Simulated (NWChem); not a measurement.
|  | SMILES | formula | geometry optimised at |
|---|---|---|---|
| A | C=C1O[SiH](F)O1 | C2H3FO2Si | PBE0/def2-SVP |
| B | O=C1O[SiH2][C@H]1F | C2H3FO2Si | PBE0/def2-SVP |
| C | O=C1C[Si@@H](F)O1 | C2H3FO2Si | PBE0/def2-SVP |
| D | [SiH2]1CCC1 | C3H8Si | PBE0/def2-SVP |

Problem. Rank by dipole moment, lowest first, as NWChem gives it at B3LYP/def2-TZVP. Flexible species stand in one conformer each, which need not be the lowest.

Solution. D (0.48 D), A (1.62 D), C (3.78 D), B (4.32 D)
